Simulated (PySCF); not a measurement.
C₃H₇O (SMILES C[CH]CO), doublet, geometry from GFN2-xTB; M062X/6-31G*, IEF-PCM(chloroform) run with PySCF.

Input for PySCF:
```python
from pyscf import gto, scf, dft, solvent

mol = gto.Mole()
mol.atom = '''
    C    -1.89175364   -0.25111454    0.13756691
    C    -0.54278286    0.34096135    0.24425615
    C     0.62959576   -0.25723789   -0.42940621
    O     1.86502341    0.25776753    0.01402311
    H    -1.83900971   -1.27983539   -0.21291529
    H    -2.40551218   -0.22914725    1.10108824
    H    -2.52179415    0.31157393   -0.56172271
    H    -0.42720184    1.30971653    0.69991950
    H     0.60850591   -1.35748450   -0.31611433
    H     0.61978448   -0.05607560   -1.51443981
    H     1.87468477    0.24345857    0.97749831
'''
mol.basis = '6-31g*'
mol.spin = 1
mol.verbose = 4
mol.build()

mf = dft.UKS(mol)
mf.xc = 'm062x'
mf = mf.PCM()
mf.with_solvent.method = 'IEF-PCM'
mf.with_solvent.eps = 4.7113
mf.kernel()
```

What does PySCF print? Leave out banner, timings and long lists.


```
PySCF version 2.14.0

[INPUT] verbose = 4
[INPUT] num. atoms = 11
[INPUT] num. electrons = 33
[INPUT] charge = 0
[INPUT] spin (= nelec alpha-beta = 2S) = 1
[INPUT] symmetry False subgroup None
[INPUT] Mole.unit = angstrom
[INPUT] Symbol           X                Y                Z      unit          X                Y                Z       unit  Magmom
[INPUT]  1 C     -1.891753640000  -0.251114540000   0.137566910000 AA   -3.574896274749  -0.474537706496   0.259963783703 Bohr   0.0
[INPUT]  2 C     -0.542782860000   0.340961350000   0.244256150000 AA   -1.025710950508   0.644323570562   0.461577227741 Bohr   0.0
[INPUT]  3 C      0.629595760000  -0.257237890000  -0.429406210000 AA    1.189763555587  -0.486109160961  -0.811460133087 Bohr   0.0
[INPUT]  4 O      1.865023410000   0.257767530000   0.014023110000 AA    3.524383460802   0.487110035506   0.026499837315 Bohr   0.0
[INPUT]  5 H     -1.839009710000  -1.279835390000  -0.212915290000 AA   -3.475224692316  -2.418538371626  -0.402351585832 Bohr   0.0
[INPUT]  6 H     -2.405512180000  -0.229147250000   1.101088240000 AA   -4.545759209505  -0.433025544697   2.080755212579 Bohr   0.0
[INPUT]  7 H     -2.521794150000   0.311573930000  -0.561722710000 AA   -4.765500286030   0.588789395254  -1.061502079848 Bohr   0.0
[INPUT]  8 H     -0.427201840000   1.309716530000   0.699919500000 AA   -0.807294477510   2.475005542516   1.322656164243 Bohr   0.0
[INPUT]  9 H      0.608505910000  -1.357484500000  -0.316114330000 AA    1.149909515079  -2.565273923342  -0.597369507750 Bohr   0.0
[INPUT] 10 H      0.619784480000  -0.056075600000  -1.514439810000 AA    1.171222923456  -0.105967526271  -2.861876473038 Bohr   0.0
[INPUT] 11 H      1.874684770000   0.243458570000   0.977498310000 AA    3.542640785193   0.460070019978   1.847204093125 Bohr   0.0

nuclear repulsion = 122.353651916331
number of shells = 38
number of NR pGTOs = 136
number of NR cGTOs = 70
basis = 6-31g*
ecp = {}

******** <class 'pyscf.solvent._attach_solvent.PCMUKS'> ********
method = PCMUKS
initial guess = minao
damping factor = 0
level_shift factor = 0
DIIS = <class 'pyscf.scf.diis.CDIIS'>
diis_start_cycle = 1
diis_space = 8
diis_damp = 0
SCF conv_tol = 1e-09
SCF conv_tol_grad = None
SCF max_cycles = 50
direct_scf = True
direct_scf_tol = 1e-13
number electrons alpha = 17  beta = 16
XC library pyscf.dft.libxc version 7.1.2
    S. Lehtola, C. Steigemann, M. J. T. Oliveira, and M. A. L. Marques,  SoftwareX 7, 1–5 (2018)
XC functionals = m062x
    Y. Zhao and D. G. Truhlar,  Theor. Chem. Acc. 120, 215 (2008)
    Y. Zhao and D. G. Truhlar,  Theor. Chem. Acc. 120, 215 (2008)
radial grids:
    Treutler-Ahlrichs [JCP 102, 346 (1995); DOI:10.1063/1.469408] (M4) radial grids

becke partition: Becke, JCP 88, 2547 (1988); DOI:10.1063/1.454033
pruning grids: <function nwchem_prune>
grids dens level: 3
symmetrized grids: False
atomic radii adjust function: <function treutler_atomic_radii_adjust>
small_rho_cutoff = 0
******** <class 'pyscf.solvent.pcm.PCM'> (In testing) ********

WARN: PCM is an experimental feature. It is still in testing.
Features and APIs may be changed in the future.

lebedev_order = 29 (302 grids per sphere)
eps = 4.7113
frozen = False
Set gradient conv threshold to 3.16228e-05
tot grids = 125096
PCM E_diel = -0.000250764069058447
Solvent Energy = -0.000250764069058447
init E= -193.975441604012

PCM E_diel = -0.00954335452122415
Solvent Energy = -0.00954335452122415
cycle= 1 E= -193.518775474431  delta_E= 0.457  |g|= 0.377  |ddm|= 1.99
PCM E_diel = -0.00339590299140412
Solvent Energy = -0.00339590299140412
cycle= 2 E= -193.526296799809  delta_E= -0.00752  |g|= 0.386  |ddm|= 0.528
PCM E_diel = -0.0055778487878954
Solvent Energy = -0.0055778487878954
cycle= 3 E= -193.580158449606  delta_E= -0.0539  |g|= 0.032  |ddm|= 0.286
PCM E_diel = -0.00550039248203599
Solvent Energy = -0.00550039248203599
cycle= 4 E= -193.580832161654  delta_E= -0.000674  |g|= 0.0144  |ddm|= 0.0472
PCM E_diel = -0.00550026491999824
Solvent Energy = -0.00550026491999824
cycle= 5 E= -193.580990842856  delta_E= -0.000159  |g|= 0.0046  |ddm|= 0.0187
PCM E_diel = -0.00548395440277667
Solvent Energy = -0.00548395440277667
cycle= 6 E= -193.581013907727  delta_E= -2.31e-05  |g|= 0.00114  |ddm|= 0.0091
PCM E_diel = -0.00548926134854145
Solvent Energy = -0.00548926134854145
cycle= 7 E= -193.581015591662  delta_E= -1.68e-06  |g|= 0.000445  |ddm|= 0.00274
PCM E_diel = -0.00548778564311127
Solvent Energy = -0.00548778564311127
cycle= 8 E= -193.58101571453  delta_E= -1.23e-07  |g|= 0.000129  |ddm|= 0.000581
PCM E_diel = -0.00548787533173613
Solvent Energy = -0.00548787533173613
cycle= 9 E= -193.581015728382  delta_E= -1.39e-08  |g|= 2.51e-05  |ddm|= 0.00022
PCM E_diel = -0.00548792592773836
Solvent Energy = -0.00548792592773836
cycle= 10 E= -193.581015729121  delta_E= -7.39e-10  |g|= 7.04e-06  |ddm|= 5.31e-05
PCM E_diel = -0.00548791547372275
Solvent Energy = -0.00548791547372275
Extra cycle  E= -193.581015729178  delta_E= -5.67e-11  |g|= 3.2e-06  |ddm|= 1.49e-05
converged SCF energy = -193.581015729178  <S^2> = 0.75470854  2S+1 = 2.004703
```
